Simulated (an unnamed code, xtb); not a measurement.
One start relaxed at several levels (xtb for GFN2-xTB, else the unnamed code in def2-TZVP; the unnamed code runs unrestricted): Cl3Ge (intended: SMILES [Cl][Ge]([Cl])[Cl]), every atom displaced at random, sigma 0.30 A.

```xyz
4

Cl     1.1481    -0.9878     0.5716
Ge    -0.1826     0.2309     0.4041
Cl    -1.6865     0.1854     0.2871
Cl     0.7209     0.5715    -1.2630
```
Charge 0, spin multiplicity 2.

Bonds are judged by distance (1.2 times the sum of covalent radii, 1.32 for bridging hydrogen, 1.5 where pieces are held stiffly; atoms across a flat four-ring of two O, N, S or halogen bridges, and doubly bridged s-block atoms, are not joined).

The multiplicity alone is fixed; the levels may sit in different spatial states.

```
level      first stationary point  lowering from it (kcal/mol)  final structure  point group  Cl–Ge bonds (Å)  lowest mode (cm⁻¹)  rough cost (core-s, shared machine)
--------  -----------------------  ---------------------------  ---------------  -----------  ---------------  ------------------  -----------------------------------
GFN2-xTB                  minimum                          0.0       same bonds          C3v            2.190                 106                                    -
PBE                       minimum                          0.0       same bonds          C3v            2.180                 121                                  100
PBE0      not tested (no Hessian)                          0.0       same bonds          C3v            2.149                   -                                  300
```

GFN2-xTB: This xTB method has no spin polarisation; the multiplicity only sets the occupations.
PBE, PBE0: At the end point <S²> = 0.75.
